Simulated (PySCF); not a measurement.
# Ds⁸⁵⁺: ionisation energy

Ds⁸⁵⁺ [Ar] 3d7 (4F) → Ds⁸⁶⁺ [Ar] 3d6 (5D), as a difference of total energies. Computed with PySCF 2.14 in an even-tempered Gaussian basis (16 s from 32 bohr⁻², ratio 2.5; 13 p from 42 bohr⁻², ratio 2.5; 7 d from 42 bohr⁻², ratio 2.5; 4 f from 160 bohr⁻², ratio 2.7; 3 g from 240 bohr⁻², ratio 2.7), with scalar relativity by spin-free X2C-1e. Correlated levels: outer shells: [Ne] frozen; virtual orbitals above 40 to 60 times the deepest correlated orbital energy dropped. The calculations carry no spin-orbit coupling.

```
                method  ionisation energy (eV)
                   UHF                 12553.0
                   LDA                 12549.1
                   PBE                 12552.0
                  PBE0                 12552.8
                r2SCAN                 12555.6
               r2SCANh                 12555.5
                  BP86                 12553.5
    MP2 (outer shells)                 12554.3
SCS-MP2 (outer shells)                 12554.4
```

Spin-orbit coupling is strong in these open shells (close to jj coupling). The scalar numbers leave it out and a first-order estimate fails, so it can dominate the gap to the real levels.

Breit and QED terms and the two-electron picture change are absent.

For comparison: 12380 ± 220 eV (theoretical estimate listed by NIST; NIST Atomic Spectra Database, ionization energies).
